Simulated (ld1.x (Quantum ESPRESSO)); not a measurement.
**Plane-wave convergence, TM potential for polonium**

ld1.x (Quantum ESPRESSO) 7.5 input, shortened:

```
&input
   title='Po', zed=84., rel=1, dft='BLYP', iswitch=3,
   config='[Xe] 4f14 5d10 6s2 6p3.5 6d-2'
 /
 &inputp
   pseudotype=2, tm=.true., lloc=0,
   nlcc=.true.
 /
3
6P  2  1   3.50   0.00  1.52  1.52  0.0
6D  3  2  -2.00  -0.05  1.40  1.40  0.0
6S  1  0   2.00   0.00  1.40  1.40  0.0
 &test
   configts(1)='6s2 6p3.5'
 /
```

The pseudo-atom Hamiltonian at the reference potential is diagonalised in spherical Bessel functions j_l(qr) that vanish at 20 bohr, with q² up to the cutoff. All-electron valence levels (Ry): 6p -0.6646, 6s -1.5209.

Question: How do the lowest levels (Ry) of each channel move with the cutoff, and are there ghosts?

Answer:

| cutoff (Ry) | p #1 | p #2 | p #3 | d #1 | s #1 | s #2 | f #1 | f #2 | Σ f·Δε (mRy) |
| --- | --- | --- | --- | --- | --- | --- | --- | --- | --- |
| 8 | -0.8600 | -0.1060 | 0.0139 | -0.1595 | -1.3167 | -0.1807 | 0.0266 | 0.1316 | 1092.3 |
| 21 | -1.3463 | -0.1415 | -0.0061 | -0.1793 | -1.3913 | -0.1895 | 0.0266 | 0.1316 | 2090.3 |
| 45 | -3.4786 | -0.3242 | -0.0536 | -0.1847 | -1.5138 | -0.2142 | 0.0265 | 0.1315 | 1205.4 |
| 80 | -8.4238 | -0.6038 | -0.0873 | -0.1878 | -1.5164 | -0.2152 | 0.0265 | 0.1315 | 221.9 |
| 140 | -11.3952 | -0.6643 | -0.0926 | -0.1882 | -1.5196 | -0.2157 | 0.0265 | 0.1315 | 3.8 |
| 260 | -11.4076 | -0.6645 | -0.0926 | -0.1893 | -1.5208 | -0.2158 | 0.0265 | 0.1315 | 0.6 |
| 400 | -11.4244 | -0.6646 | -0.0927 | -0.1928 | -1.5209 | -0.2158 | 0.0265 | 0.1315 | 0.0 |

Result: ghost states, extra bound levels that the all-electron valence spectrum of the same l lacks: p at -155.4 eV, d at -2.62 eV (a true bound ghost makes a file unfit for plane-wave use); 10 mRy is reached at 140 Ry and 1 mRy at 200 Ry.

Its largest configuration-test error is -337 meV.

The calculation behind this took 4.6 s of wall time on one thread (processor not recorded).
